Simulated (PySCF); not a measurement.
Input for PySCF:
```python
from pyscf import gto, scf, dft

mol = gto.M(
    atom='''
C     0.00106484    0.16389984    0.01623868
H    -0.88481843   -0.48695954   -0.03874538
H     0.87842936   -0.49643949   -0.05868670
''',
    basis='6-31g*',
    verbose=5,
)

mf = dft.RKS(mol)
mf.xc = 'b3lyp'
mf.kernel()
mf.analyze()
```

Problem. What does this run give for the total energy, number of basis functions, nuclear repulsion energy, dipole moment, HOMO-LUMO gap, HOMO energy?

Solution. With no spin set, the run treats CH2 as a closed-shell singlet, an excited state: methylene's ground state is a triplet. The values below are the singlet's.
```
Item                            Result
-------------------------  -----------
total energy               -39.1260 Eh
number of basis functions           18
nuclear repulsion energy     6.0695 Eh
dipole moment                   1.91 D
HOMO-LUMO gap                  3.07 eV
HOMO energy                   -6.33 eV
```
